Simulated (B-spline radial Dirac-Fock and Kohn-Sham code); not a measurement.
# Np⁵⁺: M5-N67N67 lines in intermediate coupling

System: the Np⁵⁺ ion, 1s2 2s2 2p6 3s2 3p6 3d10 4s2 4p6 4d10 4f14 5s2 5p6 5d10 5f2 6s2 6p6.

Method: Dirac-Fock energy differences between relaxed states, corrected for Breit and QED terms. Computed with an atomic code on a B-spline grid. The two-hole levels come from diagonalising the Coulomb interaction among the jj configurations; intensities are independent-particle Coulomb rates. Kinetic energies are from the vacuum level. Electron correlation is not included. Open outer shells are spectators and are not coupled to the holes.

| kinetic energy (eV) | J | leading jj holes (weight) | leading LS term (weight) |
| --- | --- | --- | --- |
| 2710.2 | 0 | N6N6 (0.93) | ¹S0 (0.70) |
| 2722.5 | 2 | N6N6 (0.92) | ¹D2 (0.48) |
| 2727.7 | 4 | N6N6 (0.99) | ³H4 (0.66) |
| 2729.6 | 1 | N6N7 (1.00) | ³P1 (1.00) |
| 2731.2 | 6 | N6N7 (0.97) | ¹I6 (0.96) |
| 2733.0 | 2 | N6N7 (0.88) | ³P2 (0.57) |
| 2735.5 | 0 | N7N7 (0.93) | ³P0 (0.70) |
| 2737.9 | 3 | N6N7 (1.00) | ³F3 (1.00) |
| 2738.3 | 4 | N6N7 (0.99) | ³F4 (0.36) |
| 2740.2 | 5 | N6N7 (1.00) | ³H5 (1.00) |
| 2744.2 | 2 | N7N7 (0.95) | ¹D2 (0.52) |
| 2749.5 | 4 | N7N7 (1.00) | ³F4 (0.60) |
| 2751.0 | 6 | N7N7 (0.97) | ³H6 (0.96) |

The intensity is shared as follows: 2731.2 eV 43.2 %, 2751.0 eV 21.4 %, 2740.2 eV 9.2 %, 2749.5 eV 9.2 %, 2738.3 eV 6.6 %, 2744.2 eV 3.6 %, 2737.9 eV 2.7 %, 2733.0 eV 1.3 %, 2722.5 eV 1.0 %, 2727.7 eV 0.7 %, 2735.5 eV 0.5 %, 2729.6 eV 0.3 %, 2710.2 eV 0.3 %.

The strongest line, by its leading LS label ¹I6, lies at 2731.2 eV. The mean weight of the leading component is 0.96 in jj and 0.73 in LS coupling, so jj labels describe these levels better.
